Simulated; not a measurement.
Values are calculated unless marked as measured or tabulated.
All-electron atom: He in [He]. Level of theory: scalar-relativistic Kohn-Sham, B86b exchange with PBE correlation, spin-polarised, spherical densities, finite nucleus; Gaussian nuclear charge, rms radius 1.6755 fm (a radial shooting solver on a logarithmic mesh with Libxc functionals).

Normalised radial functions P(r) = r R(r), r in bohr:

```
   r/bohr * 1s (the largest magnitude, 0.922, reaches the edge; | marks zero)
  0.02939 |       *
  0.03449 |        *
  0.04047 |          *
   0.0475 |           *
  0.05574 |             *
  0.06541 |               *
  0.07676 |                  *
  0.09007 |                     *
   0.1057 |                        *
    0.124 |                           *
   0.1456 |                              *
   0.1708 |                                  *
   0.2005 |                                      *
   0.2352 |                                         *
   0.2761 |                                             *
   0.3214 |                                                *
   0.3771 |                                                   *
   0.4426 |                                                     *
   0.5194 |                                                      *
   0.6095 |                                                      *
   0.7153 |                                                     *
   0.8394 |                                                  *
    0.985 |                                              *
    1.156 |                                         *
    1.356 |                                   *
    1.592 |                             *
    1.868 |                      *
    2.192 |                *
    2.572 |           *
    3.019 |       *
    3.543 |   *
```

1s: eigenvalue -15.843 eV, 0 radial nodes, <r> = 0.944 bohr, 90 % of the charge inside 1.74 bohr.

The calculation behind this needed 0.08 s on one thread of Arm Neoverse N1. The host was shared, so the time is rough.
